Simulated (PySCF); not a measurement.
Level of theory: PySCF with PBE-D3(BJ)/def2-TZVP // PBE-D3(BJ)/def2-SVP. Gas-phase values, no solvent. 

Reference species: [Zn(CH3)(F)] (neutral, multiplicity 1).

charge on the central atom (meta-Löwdin): 1.14 e
charge on the central atom (Mulliken): 0.50 e
coordination number: 2

Changed species: [Zn(CH3)(Br)] (Y = Br; the reference has Y = F).

### Question
Give the shifts of the charge on the central atom (meta-Löwdin), charge on the central atom (Mulliken) and coordination number.

### Answer
the charge on the central atom (meta-Löwdin) drops by 0.09 e, to 1.05 e; the charge on the central atom (Mulliken) falls by 0.15 e, to 0.35 e; the coordination number stays essentially unchanged.
